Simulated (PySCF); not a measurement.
# Correlation energy of Ca (calcium, neutral)

[Ar] 3d2, high-spin 3F determinant (an excited configuration). Calculation: PySCF 2.14, in x2c-QZVPPall with one added diffuse shell each of s, p, d, f type (12s8p5d4f, 89 functions); the spin-free X2C one-electron Hamiltonian (Gaussian nucleus). Frozen: [Ne]; 10 electrons correlated.

| level | correlation energy (mhartree) |
| --- | --- |
| CCSD | -255.17 |
| (T) | -8.49 |
| CCSD(T) | -263.66 |

Diagnostics: T1 = 0.018, D1 = 0.0546, largest double amplitude 0.100.

Cost of the coupled-cluster step: about 60 core-seconds, for 10 correlated electrons.

Iterations:

```
CC2 = 0
CCSD nocc = (np.int64(6), np.int64(4)), nmo = (84, 84)
frozen orbitals [[0, 1, 2, 3, 4], [0, 1, 2, 3, 4]]
max_cycle = 100
direct = 0
conv_tol = 1e-08
conv_tol_normt = 1e-06
diis_space = 8
diis_start_cycle = 0
Init t2, MP2 energy = -0.232205578897694
Init E_corr(UCCSD) = -0.232205578912237
cycle = 1  E_corr(UCCSD) = -0.248710911935074  dE = -0.016505333  norm(t1,t2) = 0.0654567
cycle = 2  E_corr(UCCSD) = -0.253178685711135  dE = -0.00446777378  norm(t1,t2) = 0.0234386
cycle = 3  E_corr(UCCSD) = -0.25527850502083  dE = -0.00209981931  norm(t1,t2) = 0.0131823
cycle = 4  E_corr(UCCSD) = -0.255269259902509  dE = 9.24511832e-06  norm(t1,t2) = 0.0030384
cycle = 5  E_corr(UCCSD) = -0.255142132220693  dE = 0.000127127682  norm(t1,t2) = 0.00140504
cycle = 6  E_corr(UCCSD) = -0.255157434419209  dE = -1.53021985e-05  norm(t1,t2) = 0.000572625
cycle = 7  E_corr(UCCSD) = -0.255170551547106  dE = -1.31171279e-05  norm(t1,t2) = 0.000229981
cycle = 8  E_corr(UCCSD) = -0.255166293442406  dE = 4.2581047e-06  norm(t1,t2) = 0.000101334
cycle = 9  E_corr(UCCSD) = -0.255166405312811  dE = -1.11870405e-07  norm(t1,t2) = 3.23134e-05
cycle = 10  E_corr(UCCSD) = -0.255166207685893  dE = 1.97626919e-07  norm(t1,t2) = 2.15606e-05
cycle = 11  E_corr(UCCSD) = -0.255166821088042  dE = -6.13402149e-07  norm(t1,t2) = 2.38754e-05
cycle = 12  E_corr(UCCSD) = -0.255166542646832  dE = 2.7844121e-07  norm(t1,t2) = 2.48984e-06
cycle = 13  E_corr(UCCSD) = -0.255166445844688  dE = 9.68021441e-08  norm(t1,t2) = 4.67277e-07
cycle = 14  E_corr(UCCSD) = -0.255166442295874  dE = 3.5488138e-09  norm(t1,t2) = 1.45463e-07
UCCSD converged
E(UCCSD) = -679.6930798817361  E_corr = -0.2551664422958737
UCCSD(T) correction = -0.00849027875722543
```

This basis was not built for core-valence correlation, so the inner-shell part is incomplete.
